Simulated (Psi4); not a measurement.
C4H12F2In2, singlet, geometry from GFN2-xTB (such geometries of metal compounds can be far from the true shape) (all electrons, no relativity); CAM-B3LYP/STO-3G (Psi4 1.11).

Psi4 was given this input:
```
memory 2 GB

molecule mol {
0 1
In    1.790358    0.022370    0.004458
In   -1.791041   -0.022269   -0.004849
F    -0.021930    1.431875   -0.001116
C     2.172179    0.035975    2.198586
H     1.956269   -0.960250    2.574404
H     1.482509    0.760454    2.622489
H     3.200461    0.311951    2.413098
C     2.172284    0.019434   -2.189833
H     1.943029   -0.976018   -2.559827
H     3.204218    0.280286   -2.405978
H     1.492410    0.750527   -2.618288
F     0.021578   -1.432201    0.009201
C    -2.183980   -0.020452    2.187396
H    -3.201346   -0.335607    2.400537
H    -2.010964    0.988417    2.551611
H    -1.467554   -0.710681    2.624052
C    -2.156806   -0.035270   -2.201899
H    -1.456678   -0.752300   -2.621489
H    -1.947130    0.963687   -2.574164
H    -3.180658   -0.320608   -2.425507
}

set {
  basis sto-3g
  reference rks
  scf_type pk
  puream true
  d_convergence 1e-8
  dft_radial_points 99
  dft_spherical_points 590
}

energy('cam-b3lyp')
print_variables()
```

The log (banner, timings and long lists left out):

```
   => Loading Basis Set <=

    Name: STO-3G
    Role: ORBITAL
    Keyword: BASIS

         ---------------------------------------------------------
                                   SCF
               by Justin Turney, Rob Parrish, Andy Simmonett
                          and Daniel G. A. Smith
                              RKS Reference
         ---------------------------------------------------------

  ==> Geometry <==

    Molecular point group: c1
    Full point group: C1

    Geometry (in Angstrom), charge = 0, multiplicity = 1:

       Center              X                  Y                   Z               Mass
    ------------   -----------------  -----------------  -----------------  -----------------
         IN           1.790438399302     0.022365386678     0.004395591924   114.903878776000
         IN          -1.790960600698    -0.022273613322    -0.004911408076   114.903878776000
         F           -0.021849600698     1.431870386678    -0.001178408076    18.998403162730
         C            2.172259399302     0.035970386678     2.198523591924    12.000000000000
         H            1.956349399302    -0.960254613322     2.574341591924     1.007825032230
         H            1.482589399302     0.760449386678     2.622426591924     1.007825032230
         H            3.200541399302     0.311946386678     2.413035591924     1.007825032230
         C            2.172364399302     0.019429386678    -2.189895408076    12.000000000000
         H            1.943109399302    -0.976022613322    -2.559889408076     1.007825032230
         H            3.204298399302     0.280281386678    -2.406040408076     1.007825032230
         H            1.492490399302     0.750522386678    -2.618350408076     1.007825032230
         F            0.021658399302    -1.432205613322     0.009138591924    18.998403162730
         C           -2.183899600698    -0.020456613322     2.187333591924    12.000000000000
         H           -3.201265600698    -0.335611613322     2.400474591924     1.007825032230
         H           -2.010883600698     0.988412386678     2.551548591924     1.007825032230
         H           -1.467473600698    -0.710685613322     2.623989591924     1.007825032230
         C           -2.156725600698    -0.035274613322    -2.201961408076    12.000000000000
         H           -1.456597600698    -0.752304613322    -2.621551408076     1.007825032230
         H           -1.947049600698     0.963682386678    -2.574226408076     1.007825032230
         H           -3.180577600698    -0.320612613322    -2.425569408076     1.007825032230

  Running in c1 symmetry.

  Rotational constants: A =      0.04287  B =      0.01514  C =      0.01260 [cm^-1]
  Rotational constants: A =   1285.34999  B =    453.96340  C =    377.79244 [MHz]
  Nuclear repulsion = 1559.545334232635923

  Charge       = 0
  Multiplicity = 1
  Electrons    = 152
  Nalpha       = 76
  Nbeta        = 76

  ==> Algorithm <==

  SCF Algorithm Type is PK.
  DIIS enabled.
  MOM disabled.
  Fractional occupation disabled.
  Guess Type is SAD.
  Energy threshold   = 1.00e-06
  Density threshold  = 1.00e-08
  Integral threshold = 1.00e-12

  ==> Primary Basis <==

  Basis Set: STO-3G
    Blend: STO-3G
    Number of shells: 52
    Number of basis functions: 96
    Number of Cartesian functions: 100
    Spherical Harmonics?: true
    Max angular momentum: 2

  ==> DFT Potential <==

   => LibXC <=

    Version 7.1.2
    S. Lehtola, C. Steigemann, M. J. T. Oliveira, and M. A. L. Marques,  SoftwareX 7, 1–5 (2018) (10.1016/j.softx.2017.11.002)

   => Composite Functional: CAM-B3LYP <=

    CAM-B3LYP Hyb-GGA Exchange-Correlation Functional

    T. Yanai, D. P. Tew, and N. C. Handy,  Chem. Phys. Lett. 393, 51 (2004) (10.1016/j.cplett.2004.06.011)

    Deriv               =              1
    GGA                 =           TRUE
    Meta                =          FALSE

    Exchange Hybrid     =           TRUE
    MP2 Hybrid          =          FALSE

   => Exchange Functionals <=

    0.3500         Becke 88 [omega = 0.3300]
    0.4600   Short-range recipe for B88 functional - erf [omega = 0.3300]

   => Exact (HF) Exchange <=

    0.4600            HF,LR [omega = 0.3300]
    0.1900               HF

   => Correlation Functionals <=

    0.1900   Vosko, Wilk & Nusair (VWN5)
    0.8100   Lee, Yang & Parr

   => LibXC Density Thresholds  <==

    XC_HYB_GGA_XC_CAM_B3LYP:  1.00E-14

   => Molecular Quadrature <=

    Radial Scheme          =       TREUTLER
    Pruning Scheme         =           NONE
    Nuclear Scheme         =       TREUTLER

    Blocking Scheme        =         OCTREE
    BS radius alpha        =              1
    Pruning alpha          =              1
    Radial Points          =             99
    Spherical Points       =            590
    Total Points           =        1078045
    Total Blocks           =           7328
    Max Points             =            256
    Max Functions          =             76
    Weights Tolerance      =       1.00E-15

  ==> Integral Setup <==

  Using in-core PK algorithm.
   Calculation information:
      Number of atoms:                  20
      Number of AO shells:              52
      Number of primitives:            156
      Number of atomic orbitals:       100
      Number of basis functions:        96

      Integral cutoff                 1.00e-12
      Number of threads:                 1

  Performing in-core PK
  Using 32524488 doubles for integral storage.
  We computed 611628 shell quartets total.
  Whereas there are 950131 unique shell quartets.

  Computing range-separated integrals for PK
  We computed 611628 wK shell quartets total.
  Whereas there are 950131 wK unique shell quartets.

  ==> DiskJK: Disk-Based J/K Matrices <==

    J tasked:                  Yes
    K tasked:                  Yes
    wK tasked:                 Yes
    Omega:               3.300E-01
    Schwarz Cutoff:          1E-12

  Minimum eigenvalue in the overlap matrix is 2.3054768583E-01.
  Reciprocal condition number of the overlap matrix is 9.8115532976E-02.
    Using symmetric orthogonalization.

  ==> Pre-Iterations <==

  SCF Guess: Superposition of Atomic Densities via on-the-fly atomic UHF (no occupation information).

   -------------------------
    Irrep   Nso     Nmo
   -------------------------
     A         96      96
   -------------------------
    Total      96      96
   -------------------------

  ==> Iterations <==

                        Total Energy        Delta E     RMS |[F,P]|

   @RKS iter SAD: -11715.99455700426552   -1.17160e+04   0.00000e+00
   @RKS iter   1: -11723.89620988539173   -7.90165e+00   8.93274e-03 ADIIS/DIIS
   @RKS iter   2: -11724.35186445070940   -4.55655e-01   5.22539e-03 ADIIS/DIIS
   @RKS iter   3: -11724.56708382463148   -2.15219e-01   6.99261e-04 ADIIS/DIIS
   @RKS iter   4: -11724.57056669312078   -3.48287e-03   7.14657e-05 DIIS
   @RKS iter   5: -11724.57062162409966   -5.49310e-05   3.19342e-05 DIIS
   @RKS iter   6: -11724.57063044679671   -8.82270e-06   6.93492e-06 DIIS
   @RKS iter   7: -11724.57063119681152   -7.50015e-07   8.88686e-07 DIIS
   @RKS iter   8: -11724.57063120819839   -1.13869e-08   1.13468e-07 DIIS
   @RKS iter   9: -11724.57063120832936   -1.30967e-10   8.16661e-08 DIIS
   @RKS iter  10: -11724.57063120838939   -6.00267e-11   1.20288e-08 DIIS
   @RKS iter  11: -11724.57063120837483    1.45519e-11   4.09367e-09 DIIS
  Energy and wave function converged.

  ==> Post-Iterations <==

   Electrons on quadrature grid:
      Ntotal   =  151.9999619654 ; deviation = -3.803e-05

    Orbital Energies [Eh]
    ---------------------

    Doubly Occupied:

[...]
      76A     -0.207851

    Virtual:

[...]
    Final Occupation by Irrep:
              A
    DOCC [    76 ]
    NA   [    76 ]
    NB   [    76 ]

  @RKS Final Energy: -11724.57063120837483

   => Energetics <=

    Nuclear Repulsion Energy =           1559.5453342326359234
    One-Electron Energy =              -19343.3301748266894720
    Two-Electron Energy =                6340.2455101556106456
    DFT Exchange-Correlation Energy =    -281.0313007699314767
    Empirical Dispersion Energy =           0.0000000000000000
    VV10 Nonlocal Energy =                  0.0000000000000000
    Total Energy =                     -11724.5706312083730154

Computation Completed

Properties will be evaluated at   0.000000,   0.000000,   0.000000 [a0]

Properties computed using the SCF density matrix

 Multipole Moments:

 ------------------------------------------------------------------------------------
     Multipole            Electronic (a.u.)      Nuclear  (a.u.)        Total (a.u.)
 ------------------------------------------------------------------------------------

 L = 1.  Multiply by 2.5417464519 to convert [e a0] to [Debye]
 Dipole X            :         -0.0257608            0.0230805           -0.0026803
 Dipole Y            :          0.0025680           -0.0013346            0.0012334
 Dipole Z            :          0.0168836           -0.0178428           -0.0009592
 Magnitude           :                                                    0.0031025

 ------------------------------------------------------------------------------------

  Variable Map:
  ----------------------------------------------------------------------------
[...]
  Array Variable Map:
  ----------------------------------------------------------------------------
[...]
[...]
```
